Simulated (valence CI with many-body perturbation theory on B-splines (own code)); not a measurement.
The numbers below are computed, except where a source is named.
## From CI to CI+MBPT in Lv82+

Level of theory: valence CI with perturbative core correlation (CI+MBPT): six valence electrons over a frozen Dirac-Fock core [Ar] 3d10, a basis of 9 s, 9 p, 8 d, 6 f, 3 g, 1 h functions for each j, with the one-electron correlation potential Σ1, the two-electron term Σ2, the three-electron term Σ3, Breit, model QED; selected CI, second order for the rest, scaled by the run's own slope (own B-spline code, finite nucleus).

The last digits are not significant, and no measured levels were compared; by estimate large intervals hold to a few tenths of a per cent, small ones and those within an open d or f shell to about a per cent. Among the levels kept, up to 750 cm⁻¹ of a level comes from second order outside the variational space, and about a tenth of that is noise between levels of different J, which matters for small intervals. The start configuration was taken from a lighter ion of the sequence.

Each rung adds one term. CI alone is the Dirac-Coulomb CI over the frozen core; QED comes last and gives the full result, which names the levels. Energies are above (4s^2 4p1/2^2 4p3/2^2) J=2 on the same rung, in Ry.

Levels are named by their leading jj configuration (3d3/2^4 stands for four electrons in 3d with j = 3/2), which in mixed levels can hold well under half, so a name can repeat and another be missing.

```
                         Level  CI alone       Σ1       Σ2       Σ3    Breit      QED    Full
    (4s^2 4p1/2^2 4p3/2^2) J=0     1.225   0.0000  -0.0114  -0.0042  +0.0243  +0.0001   1.233
(4s^2 4p1/2^2 4p3/2 4d3/2) J=2    23.422  -0.0376  -0.0289  +0.0019  +0.0028  -0.1764  23.183
(4s^2 4p1/2^2 4p3/2 4d3/2) J=0    23.828  -0.0375  -0.0308  +0.0021  +0.0333  -0.1762  23.619
(4s^2 4p1/2^2 4p3/2 4d3/2) J=1    24.003  -0.0375  -0.0404  +0.0009  +0.0074  -0.1766  23.757
(4s^2 4p1/2^2 4p3/2 4d3/2) J=3    24.034  -0.0375  -0.0318  -0.0006  -0.0174  -0.1764  23.771
(4s^2 4p1/2^2 4p3/2 4d5/2) J=4    38.490  -0.0132  -0.0304  +0.0026  -0.2277  -0.1488  38.072
(4s^2 4p1/2^2 4p3/2 4d5/2) J=2    39.234  -0.0132  -0.0612  +0.0009  -0.2121  -0.1493  38.799
(4s^2 4p1/2^2 4p3/2 4d5/2) J=3    40.623  -0.0133  -0.1063  -0.0053  -0.2215  -0.1493  40.127
(4s^2 4p1/2^2 4p3/2 4d5/2) J=1    41.142  -0.0132  -0.0898  -0.0081  -0.1895  -0.1491  40.693
    (4s^2 4p1/2^2 4d3/2^2) J=2    47.315  -0.0750  -0.0627  +0.0025  +0.0050  -0.3526  46.832
    (4s^2 4p1/2^2 4d3/2^2) J=0    48.632  -0.0748  -0.0750  -0.0016  +0.0421  -0.3524  48.170
(4s^2 4p1/2^2 4d3/2 4d5/2) J=3    62.805  -0.0470  -0.0828  +0.0003  -0.2270  -0.3075  62.141
(4s^2 4p1/2^2 4d3/2 4d5/2) J=4    62.968  -0.0428  -0.0655  -0.0010  -0.2596  -0.2870  62.312
(4s^2 4p1/2^2 4d3/2 4d5/2) J=2    63.418  -0.0477  -0.0974  -0.0011  -0.2176  -0.3112  62.743
(4s^2 4p1/2^2 4d3/2 4d5/2) J=1    63.862  -0.0506  -0.1150  -0.0005  -0.1792  -0.3254  63.191
(4s^2 4p1/2^2 4p3/2 4f5/2) J=3    64.784  -0.0273  -0.0955  -0.0324  -0.2924  -0.2077  64.128
(4s^2 4p1/2^2 4p3/2 4f5/2) J=2    65.174  -0.0263  -0.0944  -0.0347  -0.2877  -0.2024  64.528
(4s^2 4p1/2^2 4p3/2 4f5/2) J=1    65.354  -0.0235  -0.0844  -0.0369  -0.2744  -0.1902  64.745
(4s^2 4p1/2^2 4p3/2 4f5/2) J=4    66.184  -0.0302  -0.1254  -0.0386  -0.3162  -0.2244  65.450
(4s^2 4p1/2^2 4p3/2 4f7/2) J=5    69.949  -0.0047  -0.0679  -0.0385  -0.4653  -0.1734  69.199
(4s^2 4p1/2^2 4p3/2 4f7/2) J=3    69.974  -0.0049  -0.0713  -0.0386  -0.4392  -0.1744  69.245
(4s^2 4p1/2^2 4p3/2 4f7/2) J=4    70.131  -0.0064  -0.0672  -0.0417  -0.4424  -0.1792  69.394
(4s^2 4p1/2^2 4p3/2 4f7/2) J=2    71.051  -0.0051  -0.0783  -0.0466  -0.4135  -0.1748  70.333
    (4s^2 4p1/2^2 4d5/2^2) J=4    79.519  -0.0260  -0.1586  -0.0061  -0.4442  -0.2960  78.588
    (4s^2 4p1/2^2 4d5/2^2) J=2    79.852  -0.0261  -0.1554  -0.0048  -0.4133  -0.2972  78.956
    (4s^2 4p1/2^2 4d5/2^2) J=0    81.019  -0.0261  -0.1595  -0.0070  -0.3751  -0.2980  80.154
      (4s^2 4p1/2 4p3/2^3) J=1    86.441  +0.0766  +0.0802  +0.0010  -0.9176  -0.0040  85.677
      (4s^2 4p1/2 4p3/2^3) J=2    86.998  +0.0764  +0.0741  -0.0023  -0.9352  -0.0043  86.207
(4s^2 4p1/2^2 4d3/2 4f5/2) J=4    87.561  -0.0611  -0.0750  -0.0282  -0.3200  -0.3657  86.711
(4s^2 4p1/2^2 4d3/2 4f5/2) J=2    88.087  -0.0611  -0.1002  -0.0310  -0.2903  -0.3660  87.239
(4s^2 4p1/2^2 4d3/2 4f5/2) J=3    89.149  -0.0611  -0.1316  -0.0432  -0.3008  -0.3663  88.246
```

The middle columns are the shifts that each term adds.

(1) How does the ionisation energy move along the ladder, and which term matters most?

Results:

(1) CI alone 7150.8, + Σ1 7152.5, + Σ2 7153.8, + Σ3 7152.9, + Breit 7145.3, + QED 7143.2 eV. The largest step is Breit, -7.6 eV.

The calculation behind this needed 10 min on one thread of Intel Xeon at 2.3 GHz. The host was shared with other jobs.
